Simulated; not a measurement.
The einsteinium ion Es+, configuration [Rn] 5f10 6d1 7s1 (not the ground configuration). Method: Dirac Kohn-Sham, PBE, spin-unpolarised, spherical densities, finite nucleus; open shells are shared between the two j in proportion to 2j + 1; Fermi nuclear charge, rms radius 5.85 fm (estimated from 0.836 A^(1/3) + 0.57 fm); computed with a radial shooting solver on a logarithmic mesh with Libxc functionals.

Radial electron density D(r) = 4 pi r^2 rho(r):

r (bohr),D(r) (e/bohr)
0.002112,78.56
0.002908,104.6
0.003973,130.7
0.005471,152.1
0.007474,160.8
0.01029,154.3
0.01418,141.4
0.01937,143.6
0.02667,171.4
0.03643,194.8
0.05017,177.7
0.0691,159.4
0.09439,187.0
0.13,174.2
0.1776,125.4
0.2446,142.4
0.3368,109.3
0.4601,55.58
0.6336,48.51
0.8657,32.87
1.192,18.25
1.629,9.263
2.243,3.233
3.089,1.048
4.22,0.3609
5.811,0.06875
7.939,0.004993

D(r) has 4 maxima, at r = 0.00759, 0.0376, 0.106, 0.259 bohr, and minima at 0.0162, 0.0664, 0.186 bohr, inside which lie 2.12, 10.80, 30.25 electrons.

Timing: the calculation behind this took 0.25 s (wall time) on one thread (processor not recorded).
